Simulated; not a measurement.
A set of 12 reactions (ligand exchange), with CCSD(T)/CBS values in kJ/mol:

```tsv
reaction	ΔE
`BCC(C)N` + `CNCN` → `BN(C)CN` + `CC(C)N`	-159.3
`NC[CH2][GeH3]` + `OC(O)O` → `OC(O)[O][GeH3]` + `CCN`	-42.0
`C=C[SiH2]CN` + H–F → `NC[SiH2]F` + `C=C`	-136.7
`F[SiH](S)[GeH3]` + H–F → `F[SiH](F)S` + GeH₄	-134.4
`O=COC[SiH2]Cl` + `O[SiH](F)S` → `O[SiH](F)S[SiH2]Cl` + `COC=O`	-83.0
`CC/C=[CH]/[AlH2]` + `O[SiH2][AlH2]` → `[AlH2][O][SiH2][AlH2]` + `C=CCC`	-149.9
`[NH2][AlH][SiH2]S` + H₂Se → `[NH2][AlH][SeH]` + `[SiH3]S`	-118.2
`N[SiH]([SiH3])[SeH]` + `F[SiH2]N[SiH3]` → `F[SiH2]N([SiH3])[SiH3]` + `N[SiH2][SeH]`	-58.3
`[GeH3][SiH2][GeH2][SiH2][GeH2][GeH3]` + HCl → `Cl[SiH2][GeH3]` + `[GeH3][SiH2][GeH2][GeH3]`	-53.3
`CCB(C)F` + CH₃OH → `COB(C)F` + `CC`	-140.2
`[OH][In]([Br])[Br]` + `SS` → `S[S][In]([Br])[Br]` + H₂O	-62.7
`C=C[SiH2]CN` + `O[SiH2]F` → `C=C[SiH2]O[SiH2]F` + CH₃NH₂	-127.1
```

Calculated with an electronic-structure code (gas phase, PBE0-D4/def2-TZVP geometries, no zero-point term in ΔE). CCSD(T)/CBS adds triple-zeta CCSD(T) − MP2 to the extrapolated MP2 energy (def2 sets, frozen cores). This one scheme is used for every species. DFT in def2-TZVPP. B3LYP here is the variant with VWN-RPA as its local correlation; programs differ in this. Elements past krypton have def2 core potentials. For Br, Ge, In, Se outer-core shells are correlated without core-valence functions, which leaves a few kJ/mol of doubt a bond. Scalar relativity is left out up to krypton. Each species was taken in one conformer, which may not be the lowest.

Problem. Give the mean, mean absolute and largest difference (level minus CCSD(T)/CBS, kJ/mol) for: PBE-D4, r2SCAN-D4, PBE0-D4, B3LYP-D4, ωB97M-V, B2PLYP, PBE, r2SCAN, CCSD/def2-TZVPP, HF/def2-QZVPP, MP2/def2-QZVPP, SCS-MP2/def2-QZVPP, MP2/CBS(def2), CCSD/CBS(def2). (An estimate is asked.)

Solution. The calculation gave: 
| level | mean | mean absolute | largest |
| --- | --- | --- | --- |
| PBE-D4 | 8.9 | 9.6 | 19.9 |
| r2SCAN-D4 | -0.8 | 3.2 | 6.3 |
| PBE0-D4 | 5.3 | 6.7 | 14.1 |
| B3LYP-D4 | -1.5 | 3.3 | -8.1 |
| ωB97M-V | -1.3 | 3.4 | -7.8 |
| B2PLYP | -4.1 | 5.8 | -14.2 |
| PBE | 7.7 | 8.6 | 22.5 |
| r2SCAN | -1.3 | 4.0 | -9.0 |
| CCSD/def2-TZVPP | -1.5 | 3.4 | -8.2 |
| HF/def2-QZVPP | -15.4 | 19.6 | -41.9 |
| MP2/def2-QZVPP | -3.4 | 3.5 | -9.6 |
| SCS-MP2/def2-QZVPP | -5.3 | 5.9 | -10.9 |
| MP2/CBS(def2) | -3.0 | 3.3 | -10.8 |
| CCSD/CBS(def2) | -1.6 | 2.6 | -5.4 |

The largest T1 diagnostic in the set is 0.015, for `COC=O` (customary mark 0.02).

CCSD(T)/CBS is a level of theory with its own doubt, and the functionals carry their triple-zeta basis error, so these figures describe this set and don't rank the functionals.

Wall-clock times of runs on species here (2 to 20 atoms): PBE-D4/def2-TZVPP single point (46 runs), 0.2 to 6 s each on 2 to 6 threads, plus one NVIDIA H100 GPU for 4 of the runs; r2SCAN-D4/def2-TZVPP single point (46 runs), 0.45 to 12 s each on 2 to 6 threads, plus one NVIDIA H100 GPU for 4 of the runs; MP2/def2-QZVPP single point (35 runs), 4.9 to 72 s each on 2 to 6 threads, plus one NVIDIA H100 GPU for 4 of the runs; PBE0-D4/def2-TZVP vibrational analysis (38 runs), 0.8 s to 6.5 min each on 2 to 4 threads, plus one NVIDIA H100 GPU for 4 of the runs. They ran on various AMD EPYC, Arm Neoverse and Intel Xeon processors (where recorded). Some hosts and some GPUs were shared with other jobs. The program was a development build.
